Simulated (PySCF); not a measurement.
# Static response to an electric field

Species: C6H9NO2.
SMILES with atom numbers: `[CH3:1][C@@H:2]1[CH2:3][O:4][C@@H:5]([C:6]#[N:7])[CH2:8][O:9]1` (hydrogens: H10, H11, H12 on C1; H13 on C2; H14, H15 on C3; H16 on C5; H17, H18 on C8)

Structure used (PBE0-D3(BJ)/def2-SVP), in Å, numbered top down from 1:
```
atom  x, y, z in Å
C1     2.331   -0.465    0.473
C2     0.972   -0.513   -0.180
C3     0.733    0.641   -1.140
O4    -0.579    0.617   -1.652
C5    -1.531    0.642   -0.621
C6    -2.870    0.599   -1.210
N7    -3.943    0.541   -1.636
C8    -1.307   -0.530    0.337
O9    -0.007   -0.476    0.843
H10    3.130   -0.536   -0.279
H11    2.454    0.474    1.034
H12    2.439   -1.301    1.179
H13    0.854   -1.458   -0.751
H14    1.408    0.582   -2.005
H15    0.921    1.597   -0.609
H16   -1.443    1.584   -0.039
H17   -1.488   -1.474   -0.215
H18   -2.005   -0.478    1.186
```

Level: PBE0/def2-SVPD (PySCF), static field, nuclei fixed, core orbitals frozen in the response. The polarisability tensor in these axes (au):

```
x   103.71  -2.39   7.78
y    -2.39  69.29  -2.42
z     7.78  -2.42  72.54
```

Question: What are the eigenvalues, a third of the trace, and Δα (Δα² = ½Σ(αi − αj)² over the three pairs)?

Answer: Principal values 67.90, 71.87 and 105.78 au; mean 81.85 au = 12.13 Å³ = 13.50 × 10⁻⁴⁰ C²·m²/J; Δα = 36.05 au (44 % of the mean).

Question: What is the dipole moment, and where does it point?

Answer: (4.09, -0.21, 1.62) D, 4.41 D in size, pointing from the negative to the positive side. Measured along this direction, the outermost atoms are N7 at the negative end and H10 and H12 at the positive end.

Question: Refractivity n − 1 of an ideal gas of it at 400 K and 1 atm, from the electronic α?

Answer: N = p/kT = 1.8347 × 10¹⁹ cm⁻³, so n − 1 = 2π × N × 12.13 × 10⁻²⁴ cm³ = 1398 × 10⁻⁶ at long wavelengths.

Question: Estimate the molar refractivity from the static electronic polarisability.

Answer: Lorentz–Lorenz: R = (4π/3)N_A α = 2.5225 cm³/(mol·Å³) × 12.13 Å³ = 30.6 cm³/mol, in the limit of long wavelengths.

Question: What are the principal values of the traceless quadrupole moment, Θ = ½Σq(3rr − r²1), about the centre of nuclear charge?

Answer: -18.01, 7.90, 10.11 D·Å. The values depend on the origin, since the dipole doesn't vanish. The electronic extent ⟨r²⟩ about the same centre is 1316 bohr², a root-mean-square distance of 2.33 Å for the 68 electrons.

Question: Find the Langevin capture rate constant for NH4+ (18.034 u) meeting this molecule (127.063 u), k = 2.342 × 10⁻⁹ cm³/s × √(α in Å³ / reduced mass in u).

Answer: The reduced mass is 15.79 u, so k = 2.05 × 10⁻⁹ cm³/s. The formula leaves out the permanent dipole, which adds to the capture rate.

Question: Orientational against electronic polarisability at 250 K (dilute gas, rigid molecules)?

Answer: In Gaussian units μ²/3kT = 187.63 Å³ against 12.13 Å³, a ratio of 15.47; the Debye molar polarisation (4π/3)N_A(α + μ²/3kT) is 503.9 cm³/mol, leaving out the vibrational part.

One conformer (not necessarily the lowest) at the PBE0-D3(BJ)/def2-SVP geometry, without solvent, vibrations or thermal averaging.

The run behind these numbers computed excited states and ΔSCF ions as well. The run took 1.9 min of wall time on one thread, Arm Neoverse V1, on a shared host.
